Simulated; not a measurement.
Q: All-electron atom: neutral uranium in [Rn] 5f3 6d1 7s2. Calculated with a radial shooting solver on a logarithmic mesh with Libxc functionals: scalar-relativistic Kohn-Sham, revPBE, spin-unpolarised, spherical densities, point nucleus. Some entries of the table are withheld. Estimate them.

orbital  occ.  eigenvalue (eV)  r(max) (bohr)
1s          2        -116113.4       0.008111
2s          2        -21710.20        0.04825
2p          6        -18022.19        0.04127
3s          2              (1)         0.1366
3p          6        -4458.252         0.1395
3d         10              (2)         0.1140
4s          2        -1396.960         0.3043
4p          6        -1062.933         0.3254
4d         10        -727.8766         0.3285
4f         14        -372.7369         0.2855
5s          2        -310.2560         0.6330
5p          6              (3)         0.7038
5d         10         -98.9627         0.7963
6s          2         -47.8279          1.349
6p          6         -23.2191          1.613
7s          2          -4.1807          3.495
5f          3          -3.3177          1.061
6d          1          -2.2816          2.401
7p          0          -1.1289          4.964

A: 
(1) 3s eigenvalue (eV): -5481.446
(2) 3d eigenvalue (eV): -3574.257
(3) 5p eigenvalue (eV): -207.1968

The run behind this needed 0.29 s of wall time on one thread of Arm Neoverse N1. The host was shared with other jobs, which can slow a run.
